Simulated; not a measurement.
A set of 12 reactions (group exchange), with CCSD(T)/CBS values in kJ/mol:

| reaction | ΔE |
| --- | --- |
| `CCS[SiH3]` + `C#CCC` → `C#CCCC` + `CS[SiH3]` | 2.8 |
| `[SiH3]N[SiH2]S` + `C[SiH2]F` → `C[SiH](F)[SiH2]S` + `N[SiH3]` | 79.3 |
| `BC(B)O[SiH3]` + `B1CN1` → `BB1CN1` + `BCO[SiH3]` | 17.2 |
| `[CH3][AlH][CH2][GaH2]` + `C1=NC1` → `[GaH2][C]1=NC1` + `[CH3][AlH][CH3]` | -2.1 |
| `[OH][GaH][F]` + `C=S` → `[OH][GaH][CH]=S` + H–F | 85.6 |
| `[BH2][GeH2][SiH2][SiH3]` + `OCS` → `[BH2][GeH2][SiH3]` + `[SiH3]OCS` | -78.6 |
| `B[SiH2]OC` + `CB[SiH3]` → `B[SiH2]CB[SiH3]` + CH₃OH | 23.8 |
| `Cl[CH2][GeH2][SeH]` + `COCC=N` → `N=[CH][GeH2][CH2]Cl` + `COC[SeH]` | 95.3 |
| `B[SiH2][CH2][AlH][CH3]` + `C[SiH2]F` → `B[SiH2][SiH](C)F` + `[CH3][AlH][CH3]` | 8.6 |
| `[SiH3]C1B[SiH2][SiH2]1` + `C1=C[SiH2]O1` → `[SiH3]C1=CO[SiH2]1` + `B1C[SiH2][SiH2]1` | -5.0 |
| `NC(F)CO` + BH₃ → `BCC(N)F` + H₂O | -92.3 |
| `[SiH3][SiH]1CBC1` + `C=CSC` → `B1C[SiH2]C1` + `C=CSC[SiH3]` | 9.7 |

Gas-phase electronic energies from the program, PBE0-D4/def2-TZVP geometries. CBS: MP2 limit from def2 TZ/QZ plus the TZ coupled-cluster correction, frozen cores. This one scheme is used for every species. DFT in def2-TZVPP. For Ga, Ge, Se outer-core shells are correlated without core-valence functions, which leaves a few kJ/mol of doubt a bond. Scalar relativity is left out up to krypton. Each species was taken in one conformer, which may not be the lowest. Close contacts that the SMILES don't draw, and that count in the energies: H···B 1.28 Å in `B[SiH2]CB[SiH3]`.

(1) Give the mean, mean absolute and largest difference (level minus CCSD(T)/CBS, kJ/mol) for: r2SCAN-D4, PBE0-D4, ωB97X-V, ωB97M-V, B2PLYP, PBE0, HF/def2-TZVPP, MP2/def2-TZVPP, CCSD/def2-TZVPP, HF/def2-QZVPP, MP2/def2-QZVPP, HF/CBS(def2), MP2/CBS(def2), CCSD/CBS(def2). (Estimate.)

The largest T1 diagnostic in the set is 0.016, for `C=S` (customary mark 0.02).

CCSD(T)/CBS is a level of theory with its own doubt, and the functionals carry their triple-zeta basis error, so these figures describe this set and don't rank the functionals.

## Answers

(1) The program gave:
```csv
level,mean,mean absolute,largest
r2SCAN-D4,-2.3,6.7,-23.3
PBE0-D4,-3.1,8.8,-35.5
ωB97X-V,1.6,4.6,14.1
ωB97M-V,0.4,3.8,9.8
B2PLYP,1.2,6.6,21.9
PBE0,-3.0,9.3,-26.3
HF/def2-TZVPP,12.1,23.0,128.0
MP2/def2-TZVPP,-0.1,4.2,-10.4
CCSD/def2-TZVPP,2.6,4.7,23.5
HF/def2-QZVPP,12.3,23.4,128.7
MP2/def2-QZVPP,-0.6,4.6,-12.6
HF/CBS(def2),12.3,23.5,128.8
MP2/CBS(def2),-1.1,4.7,-14.6
CCSD/CBS(def2),1.6,3.1,19.2
```

Wall times of runs on species here (2 to 15 atoms): PBE0-D4/def2-TZVPP single point (46 runs), 0.15 to 7.5 s each on 2 to 4 threads; B97M-V/def2-TZVPP single point (31 runs), 0.45 to 18 s each on 2 to 4 threads; CCSD(T)/def2-QZVPP single point (8 runs), 0.75 s to 8.6 min each on 2 to 4 threads, plus one NVIDIA H100 GPU for one of the runs; PBE0-D4/def2-TZVP vibrational analysis (31 runs), 0.8 s to 6.6 min each on 2 to 4 threads, plus one NVIDIA H100 GPU for one of the runs. They ran on various AMD EPYC, Arm Neoverse and Intel Xeon processors (where recorded). Some hosts and some GPUs were shared with other jobs. The program was a development build.
